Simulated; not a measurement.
**Calibrating B2PLYP/def2-TZVPP on B-containing molecules**

The atomisation energy (no zero-point term) in kJ/mol of 8 B-containing molecules: x at B2PLYP/def2-TZVPP, y at CCSD(T)/CBS estimate. Shapes, held fixed at every level: PBE0-D4/def2-TZVP. Flexible molecules stand in one conformer, not always the lowest. Programs: an electronic-structure code.

| molecule | x (kJ/mol) | y (kJ/mol) |
| --- | --- | --- |
| B2H6S2 (SMILES [BH2-]1[SH+][BH2-][SH+]1) | 3177 | 3209 |
| C4H4BN (SMILES b1ccccn1) | 4655 | 4644 |
| C2H10BN (SMILES [BH3-][NH+](C)C) | 4950 | ? |
| BH(CH3)2(NH3) | 5044 | 5079 |
| C2H8B2F2 (SMILES C[BH-]1[F+][BH-](C)[F+]1) | 5410 | 5437 |
| B(CH3)3(SH2) | 5743 | 5796 |
| C4H12B2Cl2 (SMILES C[B-]1(C)[Cl+][B-](C)(C)[Cl+]1) | 7561 | 7631 |
| C5H9BO4 (SMILES CC1=CC(C)=[O+][B-](O)(O)O1) | 8454 | 8515 |

**Question.** Fit y = c + s·x to the known rows and predict y for C2H10BN.

**Answer.** 
1. Means of the 7 rows: x = 5720.57, y = 5758.7.
2. Σ(Δx)² = 19018714, Σ(Δx·Δy) = 19213733, so the slope is 19213733/19018714 = 1.0103.
3. Intercept: 5758.7 − (1.0103) × 5720.57 = -20.8. The largest residual of the fit is 38.
4. C2H10BN: -20.8 + 1.0103 × 4950 = 4980 kJ/mol.

CCSD(T)/CBS estimate gives 4984 kJ/mol, so the prediction is off by -4 kJ/mol, within the largest residual. Uncorrected, B2PLYP/def2-TZVPP misses C2H10BN by -34 kJ/mol, and the other rows by 41 on average. The line removes about 85 % of this miss, partly by chance. Left out in turn, the other rows are missed by 21 kJ/mol on average. The CBS estimate extrapolates MP2 from def2-TZVPP and def2-QZVPP and adds CCSD(T) − MP2 in the triple-zeta set, cores frozen.

Run times: 24 timed runs behind this (inputs of 10 to 20 atoms) took 2.9 s to 22 min of wall time each (median 22 s), on 2 to 5 threads of various AMD EPYC and Arm Neoverse processors (where recorded), plus one NVIDIA H100 GPU for 9 of the runs. Some hosts and some GPUs were shared, and the program was a development build.
